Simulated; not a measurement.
Bi III, 81 electrons, occupied as [Hg] 6p1. Method: Dirac Kohn-Sham, LDA (Slater exchange, Perdew-Wang correlation), spin-unpolarised, spherical densities, point nucleus; open shells are shared between the two j in proportion to 2j + 1; computed with a radial shooting solver on a logarithmic mesh with Libxc functionals.

Normalised radial functions P(r) = r R(r) (large component), r in bohr:

r,6p1/2
0.002627,0.0121
0.003647,0.0176
0.005063,0.0256
0.007029,0.0374
0.009757,0.0538
0.01354,0.0749
0.0188,0.0980
0.0261,0.1144
0.03623,0.1078
0.0499,0.0596
0.06927,-0.0374
0.09616,-0.1395
0.1335,-0.1461
0.1853,0.0102
0.2572,0.2062
0.3571,0.1702
0.4957,-0.1416
0.6881,-0.3617
0.9553,-0.1474
1.326,0.3538
1.841,0.7083
2.535,0.6859
3.519,0.3994
4.885,0.1314
6.782,0.0209
9.414,0.0013
13.07,0.0000
18.14,0.0000

6p1/2: eigenvalue -21.581 eV, 4 radial nodes at r = 0.0619, 0.182, 0.434, 1.06 bohr, <r> = 2.42 bohr, 90 % of the charge inside 3.52 bohr.

Time and hardware: the calculation behind this took 0.27 s (wall time) on one thread (processor not recorded).
